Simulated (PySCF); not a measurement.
A series of related molecules

Computed with quadratic response CAM-B3LYP/aug-cc-pVDZ first hyperpolarisability, Taylor convention, gas phase in PySCF. Geometry: PBE0-D3(BJ)/def2-SVP.

Each molecule in one low-energy conformer.

Task: How does the norm of the vector part βᵢ = ⅓ Σⱼ (βᵢⱼⱼ + βⱼᵢⱼ + βⱼⱼᵢ) of the static first hyperpolarisability change along this series?
- ClC(Cl)(Cl)C(Cl)(Cl)Cl (H on C replaced by CCl3)
- FC(F)(F)CC(Cl)(Cl)Cl (H on C replaced by CH2CF3)
- FC(F)(F)C(Cl)(Cl)Cl (H on C replaced by CF3)

Result: 
| molecule | static β vector norm (au) | static β HRS (au) | S1 (eV) |
| --- | --- | --- | --- |
| ClC(Cl)(Cl)C(Cl)(Cl)Cl | 0 | 0 | 6.46 |
| FC(F)(F)CC(Cl)(Cl)Cl | 123 | 46 | 6.44 |
| FC(F)(F)C(Cl)(Cl)Cl | 100 | 36 | 6.58 |

The norm of the vector part βᵢ = ⅓ Σⱼ (βᵢⱼⱼ + βⱼᵢⱼ + βⱼⱼᵢ) of the static first hyperpolarisability is lowest for ClC(Cl)(Cl)C(Cl)(Cl)Cl and highest for FC(F)(F)CC(Cl)(Cl)Cl.

Time and hardware: 3 timed runs behind this (inputs of 8 to 11 atoms) took 38 to 54 s of wall time each, on one thread of Arm Neoverse V1. The hosts were shared with other jobs, which can slow a run.
